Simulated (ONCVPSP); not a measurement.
# thorium (Th), ONCV: configuration errors across variants

| Item | Value |
| --- | --- |
| Element | Th |
| Generator | ONCVPSP 4.0.1 |
| Type | optimised norm-conserving Vanderbilt (ONCV) |
| Functional | PBEsol |
| Relativity | fully relativistic |
| Frozen core | [Xe] 4f14 5d10 |
| Valence charge | 12 |
| Reference configuration | 6s2 6p6 6d2 7s1.75 (charge +0.25) |
| Partial waves | 6s+7s: rc 2.45 bohr, ncon 4, nbas 7, qcut 5.2 1/bohr, 2 projectors; 6p: rc 1.80 bohr, ncon 4, nbas 9, qcut 4.1 1/bohr, 3 projectors, debl 2.7 Ha; 6d: rc 3.75 bohr, ncon 4, nbas 9, qcut 3.4 1/bohr, 1 projector; f scattering state at 0.15 Ha: rc 3.85 bohr, ncon 3, nbas 8, qcut 3.3 1/bohr, 2 projectors, debl 3.9 Ha |
| Local potential | polynomial inside 1.20 bohr (lpopt 3, dvloc0 6 Ha) |
| Core correction | none |

Open shells are filled in proportion to 2j + 1.

In the f channel the program set the typed energies aside and used -0.178, 3.722 Ha (j = l + 1/2; the other j can differ).

All-electron excitation energies from the reference (eV): (1) 6s2 6p6 6d2 7s2 -1.263; (2) 6s2 6p6 6d2 7s1 5.670; (3) 6s2 6p6 6d2 7s0 17.868; (4) 6s2 6p6 6d3 7s0 6.604.

1 further variants failed, have other tests or too few solved ones, and are left out.

A true bound ghost makes a file unfit for plane-wave use even where its test errors are small: the radial tests pick states by their node count and pass the ghost by.

Errors AE − PS in meV (a dash: test not solved or not reliable):

```tsv
change	(1)	(2)	(3)	(4)	bound ghosts	GHOST(+) flags above zero
base	0.0	-0.5	-4.1	-7.8	none	s, p3/2, f7/2, p1/2
all radii scaled by about 0.88 (s 2.14, p 1.58, d 3.28, f 3.38 bohr); local potential polynomial inside 1.06 bohr (lpopt 3, dvloc0 6 Ha)	0.0	+0.1	+2.1	-7.5	s, p3/2, p1/2	p3/2, d5/2, f7/2, p1/2, d3/2, f5/2
all radii scaled by about 0.96 (s 2.36, p 1.74, d 3.62, f 3.70 bohr); local potential polynomial inside 1.16 bohr (lpopt 3, dvloc0 6 Ha)	0.0	-0.3	-2.3	-7.6	s, p3/2	p3/2, f7/2, p1/2
all radii scaled by about 1.06 (s 2.60, p 1.92, d 3.98, f 4.10 bohr); local potential polynomial inside 1.28 bohr (lpopt 3, dvloc0 6 Ha)	-0.1	-0.9	-7.5	-7.7	none	s, p3/2
all radii scaled by about 1.23 (s 3.02, p 2.22, d 4.62, f 4.74 bohr); local potential polynomial inside 1.48 bohr (lpopt 3, dvloc0 6 Ha)	-0.1	-2.3	-22	-6.3	none	p3/2, f5/2
all radii scaled by about 1.31 (s 3.22, p 2.36, d 4.92, f 5.06 bohr); local potential polynomial inside 1.58 bohr (lpopt 3, dvloc0 6 Ha)	-0.2	-3.5	-33	-6.0	none	f7/2, f5/2
```

Problem. Give the same row for: all radii scaled by about 1.13 (s 2.78, p 2.04, d 4.24, f 4.36 bohr); local potential polynomial inside 1.36 bohr (lpopt 3, dvloc0 6 Ha).

Solution. -0.1, -1.4, -13, -7.3; bound ghosts: none; GHOST(+) flags above zero: s, p3/2, p1/2.

Timing: 7 timed runs behind this took 12 to 13 s of wall time each (median 12 s), on one thread (processor not recorded).
